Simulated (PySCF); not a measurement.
Estimate the missing entries of this data sheet.

Species: C8H12.
SMILES: `CC1=C[C@@H]2CC[C@H]1C2`

```csv
property,level,value
point group of the GFN2-xTB geometry,GFN2-xTB,?
"rotational constants A, B, C of the GFN2-xTB geometry",GFN2-xTB,?
dipole moment,PBE0/pcSseg-1,0.33 D
HOMO energy,PBE0/pcSseg-1,-6.53 eV
LUMO energy,PBE0/pcSseg-1,0.76 eV
13C chemical shifts (computed TMS as zero) by class,GIAO PBE0/pcSseg-1,?
1H chemical shifts (computed TMS as zero) by class,GIAO PBE0/pcSseg-1,"5.95 (1 H), 2.64 (1 H), 2.42 (1 H), 1.91 (3 H), 1.78 (1 H), 1.68 (1 H), 1.43 (1 H), 1.14 (1 H), 1.03 (1 H), 1.01 (1 H) ppm"
```

The electronic properties come from PySCF, for the isolated species, density fitting.

Question: Give the rotational constants A, B, C of the GFN2-xTB geometry.

Answer: 3.608, 1.992, 1.833 GHz.

Question: The point group of the GFN2-xTB geometry?

Answer: C1.

Question: What are the 13C chemical shifts (computed TMS as zero) by class?

Answer: 155.1 (1 C), 136.9 (1 C), 52.3 (1 C), 49.6 (1 C), 45.7 (1 C), 29.9 (1 C), 26.8 (1 C), 18.1 (1 C) ppm.

The dipole equals about 1.1 × 10⁻³⁰ C·m (1 D = 3.33564 × 10⁻³⁰ C·m). With B = h/(8π²I), that is 505.379 GHz u Å² over I, the principal moments of inertia are 140.1, 253.7 and 275.7 u Å² (most abundant isotopes); the inertial defect Ic − Ia − Ib is -118.1 u Å² (zero for a rigid planar frame, negative otherwise). The rotational constants make it an asymmetric top with κ = (2B − A − C)/(A − C) = -0.82, nearer the prolate limit (−1).

The PBE0/pcSseg-1 NMR shielding run behind this (20 atoms in its input) took 32 s on one thread (processor not recorded).
